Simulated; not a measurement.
A set of 12 reactions (substitution), with CCSD(T)/CBS values in kJ/mol:

```
                                                                     reaction     ΔE
              `C=C([SiH3])[NH][AlH2]` + HBr → `C=C([SiH3])Br` + `[NH2][AlH2]`   -4.3
                                      `BNC` + `C=C(O)Br` → `C=C(Br)OC` + `BN`    9.8
                          `FC(F)(F)C(Cl)Cl` + `OCF` → `FCOC(F)(F)F` + `ClCCl`   -4.3
                                    `BNCS` + `O[SiH2]O` → `O[SiH2]OCS` + `BN`   14.4
                     `C[CH](Cl)[GeH2][F]` + `BO` → `BOC` + `[F][GeH2][CH2]Cl`   66.2
`C[S][Sn][OH]` + `[F][Al]([Cl])[SeH]` → `C[Se][Al]([F])[Cl]` + `[OH][Sn][SH]`   -6.0
                            `CBNC` + `N[Si](O)(F)F` → `CO[Si](N)(F)F` + `BNC`  100.0
  `C[CH2][GeH]([F])[Cl]` + `C[NH][InH2]` → `CC[N](C)[InH2]` + `[F][GeH2][Cl]`   61.1
               `C[Si](Cl)(Cl)C#N` + `O[SiH3]` → `N#CO[SiH3]` + `C[SiH](Cl)Cl`  119.4
        `[CH3][GeH2][SH]` + `O[SiH2][SiH3]` → `CO[SiH2][SiH3]` + `[SH][GeH3]`   90.0
   `CN[SiH](F)OC` + `[OH][GeH]([F])[F]` → `C[O][GeH]([F])[F]` + `CO[SiH](N)F`   15.3
                                `CCC(C)O` + `C=C(O)Cl` → `C=C(Cl)OCC` + `CCO`   45.9
```

Calculated with an electronic-structure code (gas phase, PBE0-D4/def2-TZVP geometries, no zero-point term in ΔE). CCSD(T)/CBS is the MP2 limit (def2-TZVPP, def2-QZVPP) plus CCSD(T) − MP2 in def2-TZVPP, frozen cores. This one scheme is used for every species. DFT in def2-TZVPP. B3LYP here is the variant with VWN-RPA as its local correlation; programs differ in this. Elements past krypton have def2 core potentials. For Br, Ge, In, Se, Sn outer-core shells are correlated without core-valence functions, which leaves a few kJ/mol of doubt a bond. Scalar relativity is left out up to krypton. Each species was taken in one conformer, which may not be the lowest.

Give the mean, mean absolute and largest difference (level minus CCSD(T)/CBS, kJ/mol) for: PBE-D4, PBE0-D4, B3LYP-D4, ωB97M-V, B2PLYP, PBE, r2SCAN, MP2/def2-TZVPP, SCS-MP2/def2-TZVPP, CCSD/def2-TZVPP, CCSD(T)/def2-TZVPP, HF/def2-QZVPP, HF/CBS(def2), MP2/CBS(def2). (Best estimate.)

The program gave:
```csv
level,mean,mean absolute,largest
PBE-D4,-3.0,5.2,-21.5
PBE0-D4,-1.9,4.6,-18.3
B3LYP-D4,-5.6,6.9,-15.4
ωB97M-V,-2.1,3.1,-7.1
B2PLYP,-3.9,4.3,-10.6
PBE,-3.6,5.4,-24.4
r2SCAN,-3.0,4.4,-16.1
MP2/def2-TZVPP,1.9,2.5,5.5
SCS-MP2/def2-TZVPP,-1.8,1.9,-4.6
CCSD/def2-TZVPP,-2.0,2.6,-6.7
CCSD(T)/def2-TZVPP,-1.6,2.0,-4.3
HF/def2-QZVPP,-10.3,11.0,-26.2
HF/CBS(def2),-10.3,11.0,-26.2
MP2/CBS(def2),3.5,4.2,8.2
```

The largest T1 diagnostic in the set is 0.017, for `[OH][Sn][SH]` (customary mark 0.02).

CCSD(T)/CBS is a level of theory with its own doubt, and the functionals carry their triple-zeta basis error, so these figures describe this set and don't rank the functionals.

Wall-clock times of runs on species here (2 to 15 atoms): PBE-D4/def2-TZVPP single point (46 runs), 0.55 to 7 s each on 2 to 8 threads, plus one NVIDIA H100 GPU for 2 of the runs; B97M-V/def2-TZVPP single point (38 runs), 1.4 to 15 s each on 2 to 8 threads, plus one NVIDIA H100 GPU for one of the runs; CCSD(T)/def2-QZVPP single point (7 runs), 6.5 to 77 s each on 2 to 4 threads, plus one NVIDIA H100 GPU for 2 of the runs; PBE0-D4/def2-TZVP vibrational analysis (38 runs), 3.5 s to 3.4 min each on 2 to 8 threads, plus one NVIDIA H100 GPU for 2 of the runs. They ran on various AMD EPYC, Arm Neoverse and Intel Xeon processors (where recorded). Some hosts and some GPUs were shared with other jobs. The program was a development build.
